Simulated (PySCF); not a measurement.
The numbers are results of M06-2X/def2-TZVP // B3LYP-D3(BJ)/def2-SVP in PySCF 2.14.0, not measurements. Isolated molecules, 0 K electronic values unless said otherwise. One relaxed conformer stands for a flexible species; it need not be the lowest. Delta-SCF ions had no search for a lower state. Excitations are Tamm–Dancoff values on a coarser integration grid. The basis has no diffuse functions, so Rydberg states are missing or too high.

Reference species (SMILES): `Bc1ccc2ccccc2n1` (neutral, multiplicity 1).

```json
{
 "S1–T1 gap (TDA)": "0.48 eV",
 "T1 excitation (TDA)": "3.02 eV",
 "vertical ionisation energy (Delta-SCF)": "8.80 eV"
}
```

Changed species: `Bc1cccc2cccnc12`.

What does the change do to the S1–T1 gap (TDA), T1 excitation (TDA) and vertical ionisation energy (Delta-SCF)?

the S1–T1 gap (TDA) increases by 0.50 eV, to 0.98 eV; the T1 excitation (TDA) rises by 0.15 eV, to 3.17 eV; the vertical ionisation energy (Delta-SCF) goes up by 0.13 eV, to 8.93 eV.
